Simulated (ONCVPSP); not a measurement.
# How hard is this chromium ONCV potential?

chromium, optimised norm-conserving Vanderbilt (ONCV), made with ONCVPSP 4.0.1 (PBE, fully relativistic). Core [Ne], reference 3s2 3p6 3d5 4s1. Waves: 3s+4s: rc 1.45 bohr, ncon 4, nbas 7, qcut 8.4 1/bohr, 2 projectors; 3p: rc 1.40 bohr, ncon 3, nbas 7, qcut 8.8 1/bohr, 2 projectors, debl 4 Ha; 3d: rc 1.95 bohr, ncon 4, nbas 9, qcut 8.2 1/bohr, 2 projectors, debl 3.6 Ha. Local part: polynomial inside 1.25 bohr (lpopt 5, dvloc0 3 Ha). Core correction: Teter function, fcfact 3.25, rcfact 1.1.

Open shells are filled in proportion to 2j + 1.

Question: For each optimised wave give the share of its norm inside rc, the residual kinetic energy above qcut (Ha) and the cutoffs (Ha) for errors of 10, 1, 0.1 and 0.01 mHa per electron.

Answer:

```
               wave  norm inside rc  residual KE  10 mHa  1 mHa  0.1 mHa  0.01 mHa
                 3s           0.931      3.1e-06    17.0   24.3     29.2      33.3
                 4s           0.033      2.3e-06     5.5   19.7     27.1      32.2
           3p j=3/2           0.868      5.4e-07    19.9   25.8     30.6      34.4
p projector 2 j=3/2           0.086      3.9e-07    18.3   24.6     29.7      33.8
           3p j=1/2           0.873      6.8e-07    20.2   26.1     30.9      34.6
p projector 2 j=1/2           0.087      5.3e-07    18.6   24.9     30.1      34.3
           3d j=5/2           0.760      6.5e-06    21.4   25.5     29.2      33.2
d projector 2 j=5/2           0.172      8.1e-05    25.1   29.5     34.2      92.9
           3d j=3/2           0.764      6.4e-06    21.4   25.5     29.1      32.9
d projector 2 j=3/2           0.172      8.1e-05    25.1   29.5     34.2      93.0
```

The occupied waves need 26 Ha and 31 Ha for 1 and 0.1 mHa. 1 of 4 tests not solved or not reliable.

The ONCVPSP run behind this took 19 s on one thread (processor not recorded).
